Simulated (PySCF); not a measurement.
CrFO2 (SMILES [O]=[Cr+](=[O])[F]), charge +1, singlet, geometry from GFN2-xTB (such geometries of metal compounds can be far from the true shape) (the multiplicity is a formal guess).

PySCF was given this input:
```python
from pyscf import gto, scf, dft

mol = gto.M(
    atom='''
Cr    0.121426    0.189055    0.164597
O     1.300902   -0.481168   -0.580076
O    -0.535734   -0.807395    1.149547
F    -1.003952    0.641242   -0.945122
''',
    basis='6-31g*',
    charge=1,
    spin=0,
    verbose=4,
)

mf = dft.RKS(mol)
mf.xc = 'revpbe'
mf = mf.density_fit(auxbasis='def2-universal-jkfit')
mf.kernel()
```

Question: What does this run give for the Mulliken (on the basis functions themselves) charges in atom order, HOMO-LUMO gap, number of basis functions, nuclear repulsion energy, HOMO energy, total energy?

Answer: 
| Quantity | Value |
|---|---|
| Mulliken (on the basis functions themselves) charges in atom order | Cr1 1.57, O2 -0.19, O3 -0.19, F4 -0.20 |
| HOMO-LUMO gap | 1.95 eV |
| number of basis functions | 76 |
| nuclear repulsion energy | 243.5789 Eh |
| HOMO energy | -15.48 eV |
| total energy | -1294.2139 Eh |
